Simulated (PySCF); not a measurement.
C3H5 (SMILES [CH2]C=C), doublet, geometry from GFN2-xTB.

The PySCF input:
```python
from pyscf import gto, scf, dft

mol = gto.M(
    atom='''
C     1.219304   -0.012559   -0.151920
C    -0.050356    0.420887    0.136223
H     1.396419   -1.020277   -0.484940
H     2.071795    0.634233   -0.055479
H    -0.172892    1.445064    0.467704
C    -1.174911   -0.358483    0.031830
H    -2.150568    0.024173    0.268577
H    -1.108971   -1.382263   -0.292658
''',
    basis='3-21g',
    charge=0,
    spin=1,
    verbose=4,
)

mf = dft.UKS(mol)
mf.xc = 'pbe'
mf.disp = 'd3bjm'
mf.kernel()
```

Task: What is the computed dipole moment (PySCF with PBE-D3BJM/3-21G)?

Result: 0.05 D

Task: What is the computed nuclear repulsion energy (PBE-D3BJM/3-21G)?

Result: 65.4960 Eh

Task: Give the <S^2> at the level PBE-D3BJM/3-21G.

Result: 0.765

Task: Estimate the total energy that PBE-D3BJM/3-21G returns for this input.

Result: -116.4503 Eh

Task: Give the number of basis functions at the level PBE-D3BJM/3-21G.

Result: 37

These values belong to the state on which the SCF converged, which isn't shown to be the lowest.
